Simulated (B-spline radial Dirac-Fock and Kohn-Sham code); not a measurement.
# Satellites and hypersatellites of the K lines of Sg⁶⁺

System: the Sg⁶⁺ ion in the configuration [Rn] 5f14 (predicted ground configuration).

Input file task.json (cfg lists n, l and occupation; rrms is the nuclear radius in fm):

```json
{"items": [{
  "Z": 106,
  "q": 6,
  "cfg": [[1, 0, 2], [2, 0, 2], [2, 1, 6], [3, 0, 2], [3, 1, 6], [3, 2, 10], [4, 0, 2], [4, 1, 6], [4, 2, 10], [4, 3, 14], [5, 0, 2], [5, 1, 6], [5, 2, 10], [5, 3, 14], [6, 0, 2], [6, 1, 6]],
  "A": 269,
  "rrms": 5.9666,
  "do": ["binding", "quiet", "double"]
}]}
```

Command: `python xray_run.py task.json out`

These are calculated numbers from a B-spline atomic structure program; the model is multi-electron Dirac-Fock with separately optimised hole states, Breit and Lamb-shift corrections added in first order. Each two-hole energy is an average over J within one jj subconfiguration, not an observable level; in light atoms, where LS coupling holds, the j-resolved values are not observed lines, and for a K spectator the Kα1 hypersatellite is nearly forbidden. Correlation energy is missing from these numbers.

Lines without a spectator: Kα2 (K-L2) 132949.7 eV, Kα1 (K-L3) 140818.8 eV, Kβ3 (K-M2) 156484.7 eV, Kβ1 (K-M3) 158376.7 eV. Shifts in eV with one spectator hole (a dash: not computed, or left out as unreliable):

```
spectator hole      Kα2      Kα1      Kβ3      Kβ1
        K (1s)  +1846.0  +2179.7  +2456.4  +2537.8
    L2 (2p1/2)   +287.9   +452.0        –   +713.7
    L3 (2p3/2)   +118.3   +165.4   +358.8        –
    M2 (3p1/2)        –    +82.2   +125.3   +152.6
    M3 (3p3/2)   +21.95        –    +71.2    +78.7
    M4 (3d3/2)    +4.95    +4.88        –        –
    M5 (3d5/2)    -1.49    +5.84        –        –
```
